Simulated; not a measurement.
The protactinium ion Pa49+, 42 electrons, occupied as [Kr] 4d6. Method: Dirac Kohn-Sham, relativistic LDA (MacDonald-Vosko exchange, VWN5 correlation), spin-unpolarised, spherical densities, finite nucleus; open shells fill j = l - 1/2 first; Fermi nuclear charge, rms radius 5.6995 fm; computed with a radial shooting solver on a logarithmic mesh with Libxc functionals.

Radial electron density D(r) = 4 pi r^2 rho(r):

r (bohr),D(r) (e/bohr)
0.0008095,16.02
0.0009127,18.86
0.001037,22.37
0.001179,26.44
0.00134,31.14
0.001523,36.51
0.001731,42.62
0.001952,49.02
0.002218,56.60
0.002521,64.91
0.002865,73.87
0.003256,83.37
0.003701,93.19
0.004173,102.4
0.004743,112.0
0.00539,120.8
0.006127,128.5
0.006963,134.4
0.007914,138.2
0.008995,139.7
0.01014,138.8
0.01153,135.9
0.0131,131.5
0.01489,127.0
0.01692,123.7
0.01923,123.2
0.02169,126.4
0.02465,134.0
0.02801,145.2
0.03184,157.9
0.03618,168.8
0.04113,174.6
0.04637,173.4
0.0527,165.1
0.0599,152.8
0.06808,142.0
0.07737,138.1
0.08794,143.2
0.09915,153.0
0.1127,161.0
0.1281,157.6
0.1456,139.1
0.1654,110.5
0.188,83.28
0.2137,67.57
0.241,64.78
0.2739,67.25
0.3113,65.19
0.3538,53.73
0.4021,36.15
0.457,19.41
0.5152,8.680
0.5856,2.840
0.6656,0.6931
0.7564,0.1222
0.8597,0.01498
0.9771,0.001223

D(r) has 4 maxima, at r = 0.00907, 0.0428, 0.116, 0.283 bohr, and minima at 0.0183, 0.0768, 0.235 bohr, inside which lie 2.05, 11.01, 29.42 electrons.

Time and hardware: the run behind this took 0.09 s on one thread (processor not recorded).
